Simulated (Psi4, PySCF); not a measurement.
The Psi4 input:
```
memory 2 GB

molecule {
0 1
O     2.45650000   -0.10350000    0.30480000
C     1.20150000   -0.14570000    0.40230000
O     0.23960000   -0.97260000    0.96450000
C    -0.60960000   -0.91660000   -0.16440000
Ge   -0.20970000    0.97430000   -0.20430000
Cl   -1.08080000    2.21300000    1.29260000
H    -0.27110000   -1.43210000   -1.06980000
H    -1.66810000   -1.16950000    0.09730000
H    -0.05810000    1.55270000   -1.62300000
}

set {
  basis 6-31g**
  scf_type pk
  puream true
  d_convergence 1e-8
  dft_radial_points 99
  dft_spherical_points 590
}

energy('r2scan')
print_variables()
```

Task: Give the equivalent PySCF input.

Result: Several could match; the one computed here: 
```python
from pyscf import gto, scf, dft

mol = gto.M(
    atom='''
O     2.45650000   -0.10350000    0.30480000
C     1.20150000   -0.14570000    0.40230000
O     0.23960000   -0.97260000    0.96450000
C    -0.60960000   -0.91660000   -0.16440000
Ge   -0.20970000    0.97430000   -0.20430000
Cl   -1.08080000    2.21300000    1.29260000
H    -0.27110000   -1.43210000   -1.06980000
H    -1.66810000   -1.16950000    0.09730000
H    -0.05810000    1.55270000   -1.62300000
''',
    basis='6-31g**',
    verbose=4,
)

mf = dft.RKS(mol)
mf.xc = 'r2scan'
mf.grids.atom_grid = (99, 590)
mf.grids.prune = None
mf.kernel()
```

Both were run: Psi4 gave -2765.159492 Eh and PySCF -2765.159976 Eh, 0.485 mEh apart.
